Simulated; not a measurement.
Several starts with the same atoms were relaxed. CH2N, drawn as C=[N]. Multiplicity 2 throughout.

Atoms are numbered as in this geometry, which each start damages in one way:

```xyz
4

C      0.0012    -0.0005    -0.0021
N      1.1903    -0.2441     0.0266
H     -0.7798    -0.7709    -0.0227
H     -0.4117     1.0156    -0.0018
```
Charge 0, spin multiplicity 2.

The numbers are results of frozen-core MP2/def2-TZVP, unrestricted as run, not measurements.

|  | start | first stationary point | final structure | point group | ΔE (kcal/mol) |
|---|---|---|---|---|---|
| A | bond C1-N2 stretched by 0.5 A | minimum | same bonds | C2v | 0.0 |
| B | positions of C1 and N2 exchanged | minimum | lost C–H, C–H; formed N–H, N–H (bonds: 1 C–N, 2 H–N) | C2v | 24.4 |
| C | all coordinates scaled by 0.88 | minimum | same bonds | C2v | 0.0 |
| D | all coordinates scaled by 1.25 | minimum | same bonds | C2v | 0.0 |
| E | bond C1-H4 stretched by 0.5 A | minimum | same bonds | C2v | 0.0 |

ΔE is the electronic energy of the final structure above the lowest one found. Bonds are judged by distance (1.2 times the sum of covalent radii, 1.32 for bridging hydrogen, 1.5 where pieces are held stiffly; atoms across a flat four-ring of two O, N, S or halogen bridges, and doubly bridged s-block atoms, are not joined). A few starts can't show that the lowest structure is among them.
A, C, D, E: <S²> of the reference determinant is 0.88 against 0.75 for a pure state.
